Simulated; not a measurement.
CH5AlSi, SMILES `[AlH2][C][SiH3]` (charge 0, multiplicity 3).

Cartesian coordinates (Å):
```xyz
8

Al     2.0833    -0.3314     0.0687
C      0.1974    -0.0296     0.0685
Si    -1.6090     0.2590     0.0708
H      2.6485    -1.6951    -0.5071
H      3.0452     0.7882     0.6449
H     -1.9171     1.6985     0.2976
H     -2.2465    -0.5388     1.1553
H     -2.2018    -0.1508    -1.2329
```
Charge 0, spin multiplicity 3.

Frozen-core energies in 6-31g from the program at a geometry from PBE0-D3(BJ)/def2-TZVP; the HF reference has <S^2> = 2.03 and the T1 diagnostic is 0.017.

| level | energy (Ha) |
|---|---|
| HF | -571.42165 |
| MP2 | -571.55671 |
| CCSD | -571.59922 |
| CCSD(T) | -571.60255 |

Problem. Estimate the energy of CCSDT(Q), and give each level's difference from CCSDT(Q).

Solution. 
| level | energy (Ha) | difference from CCSDT(Q) (mHa) |
|---|---|---|
| MP2 | -571.55671 | 47.09 |
| CCSD | -571.59922 | 4.57 |
| CCSD(T) | -571.60255 | 1.24 |
| CCSDT(Q) | -571.60379 | 0.00 |
